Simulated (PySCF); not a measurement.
# Assignment exercise: C$_{6}$H$_{13}$NO$_{2}$Si

Geometry:
```
atom   x (Å)   y (Å)   z (Å)
  C1   4.688   0.512  -0.599
  C2   3.922  -0.542  -0.812
  O3   2.593  -0.604  -0.656
 Si4   1.521   0.546  -0.176
  C5  -0.086  -0.464  -0.267
  C6  -1.094   0.519   0.220
  O7  -0.733   1.666   0.458
  N8  -2.373   0.124   0.383
  C9  -2.815  -1.230   0.153
 C10  -3.350   1.047   0.916
 H11   4.272   1.444  -0.266
 H12   5.749   0.461  -0.754
 H13   4.333  -1.488  -1.149
 H14   1.532   1.653  -1.127
 H15   1.826   0.957   1.191
 H16  -0.322  -0.778  -1.283
 H17  -0.078  -1.360   0.352
 H18  -2.383  -1.629  -0.764
 H19  -3.899  -1.234   0.055
 H20  -2.539  -1.888   0.984
 H21  -4.155   1.208   0.196
 H22  -3.772   0.662   1.847
 H23  -2.844   1.991   1.109
```

[PySCF 2.14.0 with density-fitted response routines: geometry: GFN2-xTB; PBE0/pcSseg-1 with gauge-including orbitals; single conformer; gas phase; equivalent nuclei averaged; non-relativistic Hamiltonian]

Referencing at the same level of theory: ¹³C (186.93 ppm), ¹H (31.72 ppm) against TMS.

**Question.** Assign these signals to the numbered atoms. ¹³C{¹H} NMR (computed): δ 177.1 (C), 157.1 (CH), 92.8 (CH2), 38.7 (CH3), 34.8 (CH3), 24.0 (CH2).

**Answer.** 
177.1 → C6, amide carbonyl carbon: it is a carbonyl in resonance with an O or N lone pair, the region of acids, esters and amides
157.1 → C2, alkene carbon bearing oxygen: an sp2 carbon further deshielded by the attached heteroatom
92.8 → C1, β carbon of an enol-ether or enamine type C=C: the O or N lone pair pushes π density onto this β carbon and shields it
38.7 → C9, methyl carbon bonded to N: the inductive effect lowers its shielding
34.8 → C10, methyl carbon bonded to N
24.0 → C5, sp3 CH2 bonded to Si, α to a carbonyl: α to the electron-withdrawing carbonyl group

**Question.** Assign these signals to the numbered atoms. ¹H NMR (300 MHz, computed): δ 6.63 (m, 1H), 5.15 (t, 2H), 4.35 (m, 1H), 4.27 (m, 1H), 3.12 (s, 3H), 3.03 (s, 3H), 2.12 (t, 2H).

**Answer.** 
6.63 → H13, hydrogen on an alkene carbon bearing oxygen: olefinic region
5.15 → H14/H15, hydrogen on a silicon bonded to C, O
4.35 → H11, hydrogen on a β carbon of an enol-ether or enamine type C=C: lone-pair donation from O or N shields it, upfield of ordinary alkene protons
4.27 → H12, hydrogen on a β carbon of an enol-ether or enamine type C=C
3.12 → H21/H22/H23, hydrogen on a methyl carbon bonded to N: its carbon carries N, an electronegative neighbour
3.03 → H18/H19/H20, hydrogen on a methyl carbon bonded to N
2.12 → H16/H17, hydrogen on an sp3 CH2 bonded to Si, α to a carbonyl: α to C=O

H11 and H12; H21/H22/H23 and H18/H19/H20 lie closer than the usual error of such a calculation, so a measured spectrum could show them in the other order.

Rotation about the amide-type C–N bond is slow at room temperature, so the two groups on nitrogen are listed apart. Shifts are as computed. Against solution values, carbons near 30 ppm lie about +3 ppm off and those near 130 ppm about +5 ppm. Of 1211 compounds with measured shifts, 218 miss one by over three times the rms of a fit or turn the order of signals round; such compounds aren't used in these exercises. No couplings were computed; multiplicities are counted from neighbouring protons, with m where these are inequivalent, close in shift, in a saturated or five-membered ring or joined by F or P, and br s for small geminal =CH2 splittings.

Timing: the PBE0/pcSseg-1 NMR shielding run behind this (23 atoms in its input) took 2.1 min of wall time on one thread of Arm Neoverse N1, with a peak memory of 1.1 GiB. The host was shared, so the time is rough.
